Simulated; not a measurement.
Reactions of B2FH5Si, SMILES `B[SiH](B)F`.

Computed with an electronic-structure code on PBE0-D4/def2-TZVP structures; ΔE is electronic, products minus reactants. CCSD(T)/CBS is the MP2 limit (def2-TZVPP, def2-QZVPP) plus CCSD(T) − MP2 in def2-TZVPP, frozen cores. This one scheme is used for every species. Double bonds are as drawn, so ΔE can hold a change between cis and trans. For As, Ge outer-core shells are correlated without core-valence functions, which leaves a few kJ/mol of doubt a bond. Scalar relativity is left out up to krypton. Each species was taken in one conformer, which may not be the lowest. Close contacts that the SMILES don't draw, and that count in the energies: H···B 1.34 Å in `BB[SiH2]O`.

```csv
reaction,CCSD(T)/CBS(def2) (kJ/mol)
`B[SiH](B)F` + `CC(O)F` → `BOC(C)F` + `B[SiH2]F`,-155
`B[SiH](B)F` + `C=CNC` → `BN(C)C=C` + `B[SiH2]F`,-182
`B[SiH](B)F` + `[SiH3]C[AsH2]` → `B[AsH]C[SiH3]` + `B[SiH2]F`,-46
`B[SiH](B)F` + `F[CH2][GeH3]` → `B[SiH2]F` + `B[CH](F)[GeH3]`,?
`B[SiH](B)F` + `[SiH3]/C=C/Cl` → `B/C([SiH3])=C\Cl` + `B[SiH2]F`,-40
`B[SiH](B)F` + `O[SiH]([SiH3])Cl` → `BO[SiH]([SiH3])Cl` + `B[SiH2]F`,-152
`B[SiH](B)F` + `B[SiH2]O` → `BB[SiH2]O` + `B[SiH2]F`,?
`B[SiH](B)F` + `CC=N` → `B[SiH](F)CC=N` + BH₃,-18
```

Problem. Fill in the missing values. (An estimate is asked.)

Solution. Computed: `B[SiH](B)F` + `F[CH2][GeH3]` → `B[SiH2]F` + `B[CH](F)[GeH3]`: -41.8 kJ/mol; `B[SiH](B)F` + `B[SiH2]O` → `BB[SiH2]O` + `B[SiH2]F`: -53.7 kJ/mol.

Largest T1 diagnostic: 0.014, for `B[AsH]C[SiH3]`.

Wall-clock times of runs on species here (4 to 13 atoms): PBE0-D4/def2-TZVPP single point (19 runs), 0.45 to 19 s each; MP2/def2-QZVPP single point (18 runs), 6.5 s to 1.7 min each; PBE0-D4/def2-TZVP relaxation (19 runs), 2 s to 2.7 min each; PBE0-D4/def2-TZVP vibrational analysis (13 runs), 3.5 s to 7 min each. They ran on 2 to 4 threads of various Arm Neoverse and Intel Xeon processors (where recorded). Some hosts were shared with other jobs. The program was a development build.
